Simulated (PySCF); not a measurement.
Gas-phase reaction: 6 CF₃Br → 3 Br₂ + 2 C₂F₅ + 2 CF₄

Energies from PySCF, thermal terms from the rigid-rotor harmonic-oscillator model, ideal gas at 1 bar. † marks an energy on the PBE0/def2-TZVP geometry and frequencies; other levels use their own. CCSD(T) freezes the core. 6-31G* has spherical d functions here. Open shells (unrestricted): C₂F₅ (multiplicity 2); the rest are closed-shell singlets. Br: all electrons, no relativistic terms. C₂F₅: computed as isolated molecules; such fragments, hydroxides, amides, oligomers or adducts are transient or little studied in the gas. CCSD(T) isn't extrapolated to the basis-set limit. The harmonic model lacks anharmonicity and excited electronic states, which grow with temperature; levels with a mode under 35 cm⁻¹ are left out. Internal rotation in C₂F₅ is treated as a harmonic vibration of one conformer, which makes the entropy rough.

```tsv
level	ΔE electronic, kJ	ΔH°(298 K), kJ	ΔS°(298 K), J/K	ΔG°(1400 K), kJ
CCSD(T)/def2-SVP†	302	304	154	93
HF/6-31G*	145	146	160	-73
M06-2X/def2-TZVP†	325	327	154	117
PBE/def2-SVP	347	349	156	135
PBE/def2-TZVP†	346	349	154	138
PBE0/def2-SVP†	321	324	154	113
PBE0/def2-TZVP	325	327	154	116
ωB97M-V/def2-TZVP†	359	361	154	151
```
ΔH° is lowest at HF/6-31G* and highest at ωB97M-V/def2-TZVP†. No reference value is set beside these.
